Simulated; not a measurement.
The same substitution along the group B, Al, Ga.

Isolated molecules relaxed with PBE0-D4/def2-TZVP; ΔE leaves out vibrations. CCSD(T)/CBS adds triple-zeta CCSD(T) − MP2 to the extrapolated MP2 energy (def2 sets, frozen cores). Functionals use def2-TZVPP. Elements past krypton have def2 core potentials. For Ga, I, Zr outer-core shells are correlated without core-valence functions, which leaves a few kJ/mol of doubt a bond. Scalar relativity is left out up to krypton. Each species was taken in one conformer, which may not be the lowest.

```json
{"reaction": "`BNCC` + `[CH3][Zr]([OH])([I])[I]` → `C[O][Zr]([CH3])([I])[I]` + `BNC`", "CCSD(T)/def2-SVP (kJ/mol)": "37", "revPBE-D4 (kJ/mol)": "43", "ωB97M-V (kJ/mol)": "47", "CCSD(T)/CBS(def2) (kJ/mol)": "47"}
{"reaction": "`CC[NH][AlH2]` + `[CH3][Zr]([OH])([I])[I]` → `C[O][Zr]([CH3])([I])[I]` + `C[NH][AlH2]`", "CCSD(T)/def2-SVP (kJ/mol)": "39", "revPBE-D4 (kJ/mol)": "44", "ωB97M-V (kJ/mol)": "48", "CCSD(T)/CBS(def2) (kJ/mol)": "48"}
{"reaction": "`CC[NH][GaH2]` + `[CH3][Zr]([OH])([I])[I]` → `C[O][Zr]([CH3])([I])[I]` + `C[NH][GaH2]`", "CCSD(T)/def2-SVP (kJ/mol)": "39", "revPBE-D4 (kJ/mol)": "45", "ωB97M-V (kJ/mol)": "48", "CCSD(T)/CBS(def2) (kJ/mol)": "49"}
```

Largest T1 diagnostic: 0.015, for `C[NH][GaH2]`.

Wall times of runs on species here: PBE0-D4/def2-TZVP vibrational analysis (7 runs), 28 s to 5.7 min each. They ran on 2 to 4 threads of various AMD EPYC, Arm Neoverse and Intel Xeon processors (where recorded), plus one NVIDIA H100 GPU for one of the runs. Some shared hosts and GPUs; development build.
